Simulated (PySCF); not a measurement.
Order these species by their calculated properties.

Species are written as SMILES; each is one conformer at its optimised geometry, gas phase, non-relativistic unless stated. Electronic properties by PySCF.

Dipoles, sizes and rotational constants follow the conformer. The torsions of the flexible species, by atom-mapped SMILES:
- `[O:1]=[C:2]([OH:3])[C:4]1=[CH:5][SiH2:6][C:7]1=[O:8]`: O1–C2–C4–C5 0°, H–O3–C2–O1 0°
- `[CH:1]#[C:2][Si@@H:3]1[C@@H:4]([F:5])[C@@H:6]1[CH:7]=[CH2:8]`: C4–C6–C7–C8 151°
- `[CH3:1][C@@H:2]([F:3])[Si@@H:4]([CH:5]=[O:6])[O:7][SiH3:8]`: C1–C2–Si4–C5 -57°, C2–Si4–C5–O6 121°, C2–Si4–O7–Si8 -127°
- `[CH3:1][SiH2:2][P:3]([SiH3:4])[SiH3:5]`: C1–Si2–P3–Si4 67°
- `[F:1]/[CH:2]=[CH:3]\[O:4][SiH2:5][O:6][CH2:7][SiH3:8]`: C2–C3–O4–Si5 0°, C3–O4–Si5–O6 180°, O4–Si5–O6–C7 179°, Si5–O6–C7–Si8 -173°
- `[CH2:1][CH2:2][C@@H:3]1[CH2:4][C@@H:5]1[CH:6]([F:7])[F:8]`: C1–C2–C3–C4 145°, C4–C5–C6–F7 80°
- `[CH3:1][CH2:2][CH2:3][C@H:4]([SiH3:5])[C:6]([CH3:7])=[O:8]`: C1–C2–C3–C4 180°, C2–C3–C4–Si5 -173°, C3–C4–C6–C7 -144°
- `[CH3:1][CH2:2][C@@H:3]([CH3:4])[C@H:5]1[CH2:6][O:7][SiH2:8]1`: C1–C2–C3–C4 69°, C2–C3–C5–C6 70°

The conformers of `C[C@@H](O)[C@H]1CCC[SiH2]1` and `CC(C)[C@H]1CCO[SiH2]1` aren't listed.

(1) Rank by lowest singlet excitation, highest first (TDDFT CAM-B3LYP/def2-SVPD at GFN2-xTB geometries).
A. `O=C(O)C1=C[SiH2]C1=O`
B. `C[C@@H](F)[Si@@H](C=O)O[SiH3]`
C. `O=CC#CC1=CC[SiH2]1`
D. `C=C[C@@H]1[Si@@H]([C@H]1F)C#C`

(2) Rank by smallest rotational constant, highest first (GFN2-xTB).
A. `F/C=C\O[SiH2]OC[SiH3]`
B. `C(F)(F)[C@@H]1[C@@H](C1)C[CH2]` [radical]
C. `C[SiH2]P([SiH3])[SiH3]`
D. `C[C@@H](F)[Si@@H](C=O)O[SiH3]`
E. `C(#CC=O)C1=CC[SiH2]1`
F. `CCC[C@H]([SiH3])C(C)=O`

(3) Give the two extremes of that set in cm⁻¹.

(4) Rank by static isotropic polarisability, highest first (CAM-B3LYP/def2-SVPD at GFN2-xTB geometries).
A. `C1(C(O)=O)=C[SiH2]C1=O`
B. `C(C#CC1[SiH2]CC=1)F`
C. `C#C[Si@@H]1[C@@H](F)[C@@H]1C=C`
D. `O=CC#CC1[SiH2]CC=1`
E. `C[C@@H](F)[Si@@H](C=O)O[SiH3]`

(5) Rank by lowest triplet excitation (Tamm–Dancoff), lowest first (TDA CAM-B3LYP/def2-SVPD at GFN2-xTB geometries).
A. `C[C@@H](F)[Si@@H](C=O)O[SiH3]`
B. `C1=C(C#CC=O)[SiH2]C1`
C. `O=C(O)C1=C[SiH2]C1=O`
D. `C#C[Si@@H]1[C@@H](F)[C@@H]1C=C`
E. `FCC#CC1=CC[SiH2]1`

(6) Rank by HOMO–LUMO gap, highest first (PBE0/pcSseg-1 at GFN2-xTB geometries).
A. `CC[C@@H](C)[C@H]1CO[SiH2]1`
B. `C[C@H]([C@H]1CCC[SiH2]1)O`
C. `CCC[C@H]([SiH3])C(C)=O`
D. `[SiH2]1[C@@H](C(C)C)CCO1`

(7) By how much do the two ends of that ranking differ?

(8) Rank by electronic spatial extent ⟨r²⟩ about the centre of nuclear charge, highest first (CAM-B3LYP/def2-SVPD at GFN2-xTB geometries).
A. `O=C(O)C1=C[SiH2]C1=O`
B. `O=CC#CC1=CC[SiH2]1`
C. `C[C@@H](F)[Si@@H](C=O)O[SiH3]`
D. `FCC#CC1=CC[SiH2]1`
E. `C#C[Si@@H]1[C@@H](F)[C@@H]1C=C`

Answers

(1) D (5.32 eV), C (3.88 eV), B (3.22 eV), A (3.11 eV).

(2) B (1.140 GHz), C (0.924 GHz), F (0.825 GHz), D (0.772 GHz), E (0.613 GHz), A (0.463 GHz).

(3) `F/C=C\O[SiH2]OC[SiH3]`: 0.0155 cm⁻¹; `[CH2]C[C@@H]1C[C@@H]1C(F)F` [doublet state]: 0.0380 cm⁻¹.

(4) D (107.0 au), B (101.7 au), C (99.2 au), E (90.8 au), A (81.4 au).

(5) A (2.54 eV), C (2.68 eV), B (3.26 eV), E (3.39 eV), D (3.93 eV).

(6) B (8.66 eV), D (8.38 eV), A (7.62 eV), C (6.66 eV).

(7) By 2.00 eV, between `C[C@@H](O)[C@H]1CCC[SiH2]1` and `CCC[C@H]([SiH3])C(C)=O`.

(8) D (1810 bohr²), B (1748 bohr²), C (1571 bohr²), E (1320 bohr²), A (1158 bohr²).

Timing: 12 timed runs behind this (inputs of 12 to 22 atoms) took 40 s to 2.2 min of wall time each (median 87 s), on one thread of various AMD EPYC, Arm Neoverse and Intel Xeon processors. Of these: TDDFT B3LYP/def2-SVPD (2 runs, 16 to 17 atoms), 40 s to 2.2 min each; PBE0/pcSseg-1 NMR shielding (4 runs, 22 atoms), 76 s to 1.7 min each; TDDFT CAM-B3LYP/def2-SVPD (5 runs, 12 to 17 atoms), 74 s to 1.9 min each. Each time covers all that its run computed. The hosts were shared with other jobs.
